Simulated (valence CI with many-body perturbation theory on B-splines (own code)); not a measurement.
**Level structure of Bh LVII**

Method: valence CI with perturbative core correlation (CI+MBPT): five valence electrons over a frozen Dirac-Fock core [Kr] 4d10, a basis of 7 s, 7 p, 7 d, 7 f, 4 g, 2 h functions for each j, with the one-electron correlation potential Σ1 (screened to all orders), the two-electron term Σ2, the three-electron term Σ3, Breit, model QED; selected single and double excitations, second order for the rest, scaled by the run's own slope (own B-spline code, finite nucleus).

No measured spectrum was set against this ion. As an estimate, large intervals hold to a few tenths of a per cent, small ones and those within an open d or f shell to about a per cent. Among the levels kept, up to 470 cm⁻¹ of a level comes from second order outside the variational space, and about a tenth of that is noise between levels of different J, which matters for small intervals. Only levels of the ground parity were solved; by the run's estimate the other parity begins above the list, which can be wrong where configurations are misplaced. The start configuration was taken from a lighter ion of the sequence.

Levels 1 to 45 of 50, with energies above the lowest level, (4f5/2^5) J=5/2. "Leading %" is the weight of the configuration and term that name the level; weights of strongly mixed levels are sums over their largest components and can fall short. In the jj column 3d3/2^4 stands for four electrons in 3d with j = 3/2. Lifetimes count E1, E2, E3, M1 and M2 decay at the calculated energies, and are blank where another channel may lead or the interval is too uncertain; long ones can be off by a factor of two.

| No. | Configuration | Term | J | E (cm⁻¹) | Leading % | Leading jj | Second component | Lifetime |
| --- | --- | --- | --- | --- | --- | --- | --- | --- |
| 1 | 4f⁵ | ⁴G° | 5/2 | 0 | 34 | 4f5/2^5 (98 %) | 23 % 4f⁵ ²F° |  |
| 2 | 4f⁵ | ⁴G° | 7/2 | 229850 | 39 | 4f5/2^4 4f7/2 (98 %) | 36 % 4f⁵ ⁶H° | 2.23 μs |
| 3 | 4f⁵ | ⁶H° | 5/2 | 243160 | 30 | 4f5/2^4 4f7/2 (96 %) | 15 % 4f⁵ ⁴D° | 2.60 μs |
| 4 | 4f⁵ | ⁴F° | 3/2 | 251450 | 38 | 4f5/2^4 4f7/2 (98 %) | 28 % 4f⁵ ⁶F° | 4.27 μs |
| 5 | 4f⁵ | ⁴D° | 1/2 | 270920 | 36 | 4f5/2^4 4f7/2 (96 %) | 32 % 4f⁵ ⁶F° | 2.79 ms |
| 6 | 4f⁵ | ²L° | 15/2 | 276310 | 30 | 4f5/2^4 4f7/2 (99 %) | 23 % 4f⁵ ²K° |  |
| 7 | 4f⁵ | ²H° | 9/2 | 287100 | 24 | 4f5/2^4 4f7/2 (94 %) | 17 % 4f⁵ ⁴I° | 273 μs |
| 8 | 4f⁵ | ²I° | 11/2 | 300010 | 21 | 4f5/2^4 4f7/2 (96 %) | 20 % 4f⁵ ⁴I° | 32.3 ms |
| 9 | 4f⁵ | ²K° | 13/2 | 306260 | 24 | 4f5/2^4 4f7/2 (95 %) | 20 % 4f⁵ ⁴L° | 4.45 ms |
| 10 | 4f⁵ | ²G° | 7/2 | 324760 | 21 | 4f5/2^4 4f7/2 (90 %) | 14 % 4f⁵ ⁴F° | 44.5 μs |
| 11 | 4f⁵ | ²H° | 9/2 | 349720 | 18 | 4f5/2^4 4f7/2 (91 %) | 17 % 4f⁵ ²G° | 213 μs |
| 12 | 4f⁵ | ²D° | 5/2 | 367520 | 19 | 4f5/2^4 4f7/2 (93 %) | 18 % 4f⁵ ²F° | 20.9 μs |
| 13 | 4f⁵ | ²H° | 11/2 | 380680 | 24 | 4f5/2^4 4f7/2 (91 %) | 20 % 4f⁵ ⁴G° | 355 μs |
| 14 | 4f⁵ | ⁴P° | 3/2 | 389180 | 26 | 4f5/2^4 4f7/2 (96 %) | 21 % 4f⁵ ²P° | 114 μs |
| 15 | 4f⁵ | ⁴D° | 7/2 | 491180 | 27 | 4f5/2^4 4f7/2 (89 %) | 22 % 4f⁵ ²F° | 34.4 μs |
| 16 | 4f⁵ | ⁶H° | 9/2 | 491770 | 40 | 4f5/2^3 4f7/2^2 (94 %) | 20 % 4f⁵ ⁴G° | 1.22 μs |
| 17 | 4f⁵ | ⁶F° | 5/2 | 503530 | 34 | 4f5/2^3 4f7/2^2 (97 %) | 25 % 4f⁵ ²F° | 1.13 μs |
| 18 | 4f⁵ | ⁴M° | 15/2 | 511970 | 36 | 4f5/2^3 4f7/2^2 (98 %) | 32 % 4f⁵ ⁴I° | 2.53 μs |
| 19 | 4f⁵ | ⁶F° | 7/2 | 514600 | 23 | 4f5/2^3 4f7/2^2 (91 %) | 18 % 4f⁵ ⁶H° | 1.48 μs |
| 20 | 4f⁵ | ⁴F° | 3/2 | 516730 | 45 | 4f5/2^3 4f7/2^2 (98 %) | 32 % 4f⁵ ⁶F° | 1.72 μs |
| 21 | 4f⁵ | ⁶H° | 11/2 | 517990 | 40 | 4f5/2^3 4f7/2^2 (92 %) | 23 % 4f⁵ ⁴K° | 2.39 μs |
| 22 | 4f⁵ | ²P° | 1/2 | 520120 | 48 | 4f5/2^3 4f7/2^2 (96 %) | 45 % 4f⁵ ⁶F° | 1.66 μs |
| 23 | 4f⁵ | ⁴L° | 13/2 | 525410 | 30 | 4f5/2^3 4f7/2^2 (94 %) | 27 % 4f⁵ ⁶H° | 2.77 μs |
| 24 | 4f⁵ | ⁴M° | 17/2 | 528980 | 51 | 4f5/2^3 4f7/2^2 (99 %) | 20 % 4f⁵ ²L° | 3.54 μs |
| 25 | 4f⁵ | ⁴F° | 5/2 | 541910 | 19 | 4f5/2^3 4f7/2^2 (92 %) | 18 % 4f⁵ ⁴P° | 1.83 μs |
| 26 | 4f⁵ | ⁴G° | 7/2 | 549870 | 37 | 4f5/2^3 4f7/2^2 (95 %) | 16 % 4f⁵ ⁴H° | 3.25 μs |
| 27 | 4f⁵ | ⁶F° | 9/2 | 553510 | 26 | 4f5/2^3 4f7/2^2 (91 %) | 24 % 4f⁵ ⁴I° | 3.02 μs |
| 28 | 4f⁵ | ⁴L° | 15/2 | 560310 | 47 | 4f5/2^3 4f7/2^2 (98 %) | 22 % 4f⁵ ⁴K° | 5.33 μs |
| 29 | 4f⁵ | ²N° | 21/2 | 562300 | 46 | 4f5/2^3 4f7/2^2 (99 %) | 35 % 4f⁵ ²O° |  |
| 30 | 4f⁵ | ²N° | 19/2 | 562450 | 38 | 4f5/2^3 4f7/2^2 (97 %) | 26 % 4f⁵ ⁴M° | 2.06 ms |
| 31 | 4f⁵ | ⁴P° | 3/2 | 563700 | 38 | 4f5/2^3 4f7/2^2 (96 %) | 22 % 4f⁵ ⁶P° | 3.68 μs |
| 32 | 4f⁵ | ⁴H° | 9/2 | 565370 | 34 | 4f5/2^3 4f7/2^2 (95 %) | 21 % 4f⁵ ⁴G° | 4.45 μs |
| 33 | 4f⁵ | ²M° | 17/2 | 569490 | 52 | 4f5/2^3 4f7/2^2 (99 %) | 28 % 4f⁵ ²L° | 2.82 ms |
| 34 | 4f⁵ | ²H° | 11/2 | 570770 | 25 | 4f5/2^3 4f7/2^2 (96 %) | 23 % 4f⁵ ⁴I° |  |
| 35 | 4f⁵ | ⁴K° | 13/2 | 571500 | 30 | 4f5/2^3 4f7/2^2 (98 %) | 25 % 4f⁵ ²K° | 4.82 μs |
| 36 | 4f⁵ | ²K° | 13/2 | 578300 | 32 | 4f5/2^3 4f7/2^2 (98 %) | 23 % 4f⁵ ⁴K° | 7.53 μs |
| 37 | 4f⁵ | ⁴I° | 9/2 | 587910 | 24 | 4f5/2^3 4f7/2^2 (96 %) | 21 % 4f⁵ ⁴F° | 2.86 μs |
| 38 | 4f⁵ | ⁶F° | 11/2 | 588200 | 25 | 4f5/2^3 4f7/2^2 (87 %) | 23 % 4f⁵ ⁴G° |  |
| 39 | 4f⁵ | ⁴G° | 5/2 | 593840 | 37 | 4f5/2^3 4f7/2^2 (95 %) | 25 % 4f⁵ ⁴F° | 5.83 μs |
| 40 | 4f⁵ | ²K° | 15/2 | 604240 | 41 | 4f5/2^3 4f7/2^2 (97 %) | 24 % 4f⁵ ²L° | 12.5 μs |
| 41 | 4f⁵ | ²F° | 7/2 | 607200 | 25 | 4f5/2^3 4f7/2^2 (93 %) | 23 % 4f⁵ ⁴F° | 4.14 μs |
| 42 | 4f⁵ | ⁴G° | 5/2 | 614050 | 42 | 4f5/2^3 4f7/2^2 (96 %) | 20 % 4f⁵ ⁶P° | 2.02 μs |
| 43 | 4f⁵ | ²H° | 11/2 | 617330 | 34 | 4f5/2^3 4f7/2^2 (96 %) | 23 % 4f⁵ ²I° |  |
| 44 | 4f⁵ | ⁴H° | 7/2 | 625080 | 34 | 4f5/2^3 4f7/2^2 (96 %) | 30 % 4f⁵ ²G° | 7.63 μs |
| 45 | 4f⁵ | ²D° | 3/2 | 625130 | 30 | 4f5/2^3 4f7/2^2 (97 %) | 18 % 4f⁵ ⁴F° | 3.96 μs |

Where two levels of one J and parity lie close, their mixing, g and order are uncertain.

The ionisation energy to 4f⁴ ³H4 of the next ion comes out as 3372.2 eV. All 50 levels together are meant to be complete up to 658310 cm⁻¹.

Timing: the calculation behind this took 6.6 min of wall time on one thread of Intel Xeon at 2.3 GHz. The host was shared with other jobs, which can slow a run.
